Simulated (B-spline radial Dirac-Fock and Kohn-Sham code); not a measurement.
# X-ray scattering factor of Ac⁷⁺

System: Ac⁷⁺, 1s2 2s2 2p6 3s2 3p6 3d10 4s2 4p6 4d10 4f14 5s2 5p6 5d10 6s2 6p2.

The run's input, task.json:

```json
{"items": [{
  "Z": 89,
  "q": 7,
  "cfg": [[1, 0, 2], [2, 0, 2], [2, 1, 6], [3, 0, 2], [3, 1, 6], [3, 2, 10], [4, 0, 2], [4, 1, 6], [4, 2, 10], [4, 3, 14], [5, 0, 2], [5, 1, 6], [5, 2, 10], [6, 0, 2], [6, 1, 2]],
  "A": 227,
  "rrms": 5.6697,
  "do": ["scatter"],
  "s": [0.0, 0.03, 0.04, 0.06, 0.07, 0.09, 0.12, 0.15, 0.2, 0.26, 0.33, 0.42, 0.54, 0.7, 0.9, 1.15, 1.48, 1.9, 2.44, 3.14, 4.04, 5.19, 6.67],
  "pz": [0, 0.1, 0.2, 0.3, 0.4, 0.5, 0.6, 0.8, 1.0, 1.2, 1.4, 1.6, 1.8, 2.0, 2.5, 3.0, 4.0, 5.0, 7.0, 10.0, 15.0, 20.0, 30.0, 40.0, 60.0, 100.0],
  "hv_scatter": [8047.8, 10000, 17479.3, 20000, 50000, 200000, 500000, 1000000]
}]}
```

Launch: `python xray_run.py task.json out`

Model: relativistic Hartree-Fock (Dirac-Fock) wave functions, averaged over the configuration. Program: an atomic code on a B-spline grid. f₀ is the Fourier transform of the spherical electron density, S the Waller-Hartree incoherent function, and s = sin θ/λ. The electron scattering factor follows from the Mott-Bethe formula f_e = 0.023934 Å⁻¹·(Z − f₀)/s².

```csv
s (Å⁻¹),f₀,S,f_e (Å)
0,82.000,0.000,–
0.03,81.781,0.223,191.987
0.04,81.611,0.394,110.526
0.06,81.134,0.868,52.298
0.07,80.828,1.166,39.915
0.09,80.092,1.864,26.322
0.12,78.704,3.117,17.112
0.15,77.033,4.524,12.730
0.2,73.797,6.987,9.097
0.26,69.529,9.856,6.894
0.33,64.504,12.943,5.384
0.42,58.481,16.604,4.141
0.54,51.525,21.190,3.076
0.7,44.023,26.845,2.197
0.9,36.861,33.038,1.541
1.15,30.091,39.085,1.066
1.48,23.343,45.048,0.717
1.9,17.768,51.232,0.472
2.44,14.137,57.738,0.301
3.14,11.277,63.735,0.189
4.04,8.129,68.459,0.119
5.19,5.717,72.245,0.074
6.67,4.466,75.324,0.045
```

f₀ starts at the number of electrons, 82, and has fallen to half at s ≈ 0.78 Å⁻¹. The sum of ⟨r²⟩ over the electrons is 33.22 bohr². For an ion f_e diverges as s goes to zero, because of the net charge.

Values without a named source are computed, but for edge energies of neutral atoms, which are taken from tables.
